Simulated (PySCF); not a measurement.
Cl₃GeH₃OSi, SMILES [Cl][Ge]([Cl])([O][SiH3])[Cl]. Heavy atoms are numbered as in [SiH3:1][O:2][Ge:3]([Cl:4])([Cl:5])[Cl:6]. Hydrogens are named by the atom that carries them.

Geometry optimised at PBE0-D3(BJ)/def2-SVP. Other conformers were not sampled.

These are ωB97X/def2-TZVP (PySCF) values and carry that method's errors.

ESP charges are fitted to the potential on shells at 1.4 to 2.0 van der Waals radii. Atomic charges (e), one atom of each kind:

```csv
atom,meta-Löwdin,ESP fit,IAO,Löwdin
Si1 (SiH3),0.77,0.32,0.91,0.17
O2,-0.81,-0.17,…,-0.11
Ge3,1.15,0.06,…,-0.44
Cl4,-0.27,-0.03,-0.28,0.17
H on Si1,-0.11,-0.05,…,-0.05
```

Question: Complete the blanks. (An estimate is asked for; the answer gives what the named calculation found.)

Answer: 
- O2, IAO: -0.85
- Ge3, IAO: 1.21
- H on Si1, IAO: -0.15
